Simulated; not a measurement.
H$_{3}$Ga, singlet, geometry from GFN2-xTB (such geometries of metal compounds can be far from the true shape). Base run: the program with SVWN5/cc-pVDZ.

Input for the program:
Input:
```yaml
crystal:
  periodic: [false, false, false]
  atoms:
    - {symbol: Ga, position_ang: [0.00000000, -0.00000000, 0.00000000]}
    - {symbol: H, position_ang: [0.66218224, -0.42756453, 1.35383279]}
    - {symbol: H, position_ang: [-0.30059287, 1.51137788, -0.28202977]}
    - {symbol: H, position_ang: [-0.36158937, -1.08381336, -1.07180302]}
basis:
  gaussian:
    orbitals: cc-pVDZ
hamiltonian:
  xc: {name: SVWN5}
```

The base run was repeated with changes; each row names its change, and settings that it needs were set with it.

| change | ΔE vs base (kcal/mol) | <S^2> |
|---|---|---|
| base | 0.000 | 0.000 |
| charge = 1; multiplicity = 4 | 361.5 | 3.754 |
| reference = unrestricted | 0.000 | 0.000 |
| charge = 1; multiplicity = 2; reference = restricted open-shell | 254.9 | 0.750 |
| charge = -1; multiplicity = 2; reference = restricted open-shell | -2.81 | 0.750 |
| charge = 0; multiplicity = 3 | 104.0 | 2.002 |
| charge = 2; multiplicity = 1 | 718.8 | 0.000 |
| charge = 1; multiplicity = 2 | 254.4 | 0.753 |
| charge = 0; multiplicity = 3; reference = restricted open-shell | 104.3 | 2.000 |
| charge = -1; multiplicity = 2 | -3.00 | 0.751 |
| charge = 0; multiplicity = 5; reference = restricted open-shell | 252.6 | 6.000 |
| charge = 0; multiplicity = 5 | 251.9 | 6.002 |

All states are at the same geometry, so the differences are vertical. Another spin state of an ion may lie lower. Anions depend strongly on diffuse functions, and one that lies above the neutral species isn't bound at this level. A row whose <S^2> is well above S(S+1) is a mixture of spin states.
